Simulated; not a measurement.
The gradient vanishes at this geometry of NbCl5 (point group D3h).

```xyz
6

Nb     0.0000     0.0000     0.0001
Cl     1.9001    -0.4011    -1.2035
Cl     0.9729    -1.0070     1.8718
Cl    -0.9751     1.0031    -1.8727
Cl    -1.6789    -1.5495     0.0418
Cl    -0.2189     1.9545     1.1624
```
Charge 0, spin multiplicity 1.

Question: Is this stationary point a minimum or a saddle point for B3LYP (VWN5)/def2-TZVP with def2 ECPs, unrestricted? Give the evidence from the Hessian.

Answer: Minimum. Vibrational wavenumbers (cm⁻¹): 58, 59, 148, 148, 176, 181, 181, 312, 388, 388, 424, 425. No other multiplicity that converged ends lower. At this point <S²> = 0.00. Spin–orbit coupling is left out, which matters for heavy atoms.
